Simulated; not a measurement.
**One step, several reactants**

Ligand exchange through a proton shuttle: in every member these bonds form or tighten: Al–O, H–O, H–O; these break or loosen: Al–O, H–O, H–O. Only the spectator groups change.

Gas-phase electronic energies, without zero-point energy, by CCSD(T) at an estimated basis limit (MP2 extrapolated from triple and quadruple zeta, plus CCSD(T) − MP2 in triple zeta); the program, def2-TZVPP and QZVPP, frozen cores, open shells unrestricted and without spin–orbit coupling, on PBE0-D4/def2-TZVP structures. Extrapolation: Hartree–Fock as exp(−7.88 √X), correlation as X^−2.97. All energies, in kcal/mol, count from the separated reactants, without counterpoise correction; the start and end structures are the complexes reached by relaxing down from the saddle, and deeper ones may exist. Brackets give SMILES, or, where every atom is bracketed, only which atoms are joined. Steps whose reference was doubtful or whose search ended elsewhere are left out.

| reactants | products | start structure | saddle | end structure | saddle by PBE0-D4/TZ |
| --- | --- | --- | --- | --- | --- |
| AlSiH₃OF ([F][Al][O][SiH3]) + H₂O + H₂O | AlHOF ([OH][Al][F]) + SiH₄O ([OH][SiH3]) + H₂O, still joined by a dative Al–O bond | -35.08 | -25.49 | -31.03 | -31.19 |
| AlSiH₄O ([AlH][O][SiH3]) + H₂O + H₂O | SiH₄O ([OH][SiH3]) + AlH₂O ([OH][AlH]) + H₂O, still joined by a dative Al–O bond | -31.87 | -22.56 | -27.61 | -28.20 |
| AlSiH₄O₂ ([OH][Al][O][SiH3]) + H₂O + H₂O | AlH₂O₂ ([OH][Al][OH]) + SiH₄O ([OH][SiH3]) + H₂O, still joined by a dative Al–O bond | -33.44 | ? | -29.31 | -28.63 |
| CH₆AlOSi ([CH3][Al][O][SiH3]) + H₂O + H₂O | CH₄AlO ([CH3][Al][OH]) + SiH₄O ([OH][SiH3]) + H₂O, still joined by a dative Al–O bond | -30.26 | -21.34 | -26.05 | -26.65 |

(1) What is the height of the saddle for AlSiH₄O₂ ([OH][Al][O][SiH3]) + H₂O + H₂O? (An estimate is asked for; the value comes from the calculation.)

(2) How do the PBE0-D4 saddles lie against the coupled-cluster estimate?

No T1 diagnostic of these runs exceeds 0.015. ⟨S²⟩ of the unrestricted Hartree–Fock references: 0.75 to 0.76 (a pure state has 0.75).

For scale, one of the runs: CCSD(T)/def2-TZVPP, 348 basis functions, launched by `dft run in.yaml --threads 4 --pin off --events-out ev --progress --plain --max-ram 66560MiB --backend cuda --devices 0, --max-vram 37GiB`. Hardware: 4 CPU threads of an AMD EPYC 7R13 and a share of one NVIDIA H100, shared host. Wall time 30 s; peak host memory 0.88 GiB.

Answers

(1) By the calculation: -23.13 kcal/mol relative to the separated reactants, between the members at -25.49 and -22.56; above its start structure the barrier is -23.13 − (-33.44) ≈ 10.31 kcal/mol.

(2) All lower, by 5.31 to 5.70 kcal/mol.
